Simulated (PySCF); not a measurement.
## Magnetic susceptibility: `[O+]#[C-]->[Cu][Br]`, CBrCuO

Geometry:
```csv
atom,x (Å),y (Å),z (Å)
Cu1,-0.013,0.010,-0.630
C2,-0.002,0.005,1.147
O3,0.022,-0.020,2.283
Br4,-0.007,0.006,-2.799
```

Computed with PySCF, GIAO PBE/def2-SVP (def2-TZVP on Cu) magnetisability, rotational g tensor and spin-rotation constants, non-relativistic, gas phase. Geometry: GFN2-xTB.

The calculation is non-relativistic, which matters for the atoms heavier than Zn.

(1) What are the magnetisability and the molar susceptibility?

(2) Split it along the inertial axes a, b, c into diamagnetic and paramagnetic parts about the centre of mass, with the quadrupole moment.

(3) And the rotational g tensor?

Results:

(1) Isotropic -1065 × 10⁻³⁰ J/T², or -64.1 × 10⁻⁶ cm³/mol; principal values -1221, -987, -987 × 10⁻³⁰ J/T², anisotropy 234 × 10⁻³⁰ J/T² (root of half the summed squared differences of the principal values). The susceptibility is in cgs units.

(2) 
| axis | χ (10⁻⁶ cm³/mol) | diamagnetic (10⁻⁶ cm³/mol) | paramagnetic (10⁻⁶ cm³/mol) | summed x² of all electrons (Å²) | quadrupole Θ (D Å) |
| --- | --- | --- | --- | --- | --- |
| a | -73.5 | -73.5 | 0.0 | 237.9 | +0.47 |
| b | -59.4 | -1046.0 | 986.6 | 8.7 | -0.23 |
| c | -59.4 | -1046.0 | 986.6 | 8.7 | -0.23 |

Anisotropies 2χaa − χbb − χcc = -28.2 and 2χbb − χaa − χcc = +14.1 × 10⁻⁶ cm³/mol. Θ is traceless in Buckingham's convention.

(3) 
| axis | rotational constant (GHz) | g | nuclear part | electronic part |
| --- | --- | --- | --- | --- |
| b | 1.0482 | -0.0067 | 0.4791 | -0.4858 |
| c | 1.0482 | -0.0067 | 0.4791 | -0.4858 |

Linear; isotopes 79Br, 12C, 63Cu, 16O; no vibrational averaging.

Cost: the PySCF run behind this (4 atoms in its input) took 13 s on one thread of Arm Neoverse V1, with a peak memory of 0.98 GiB. The host was shared, so the time is rough.
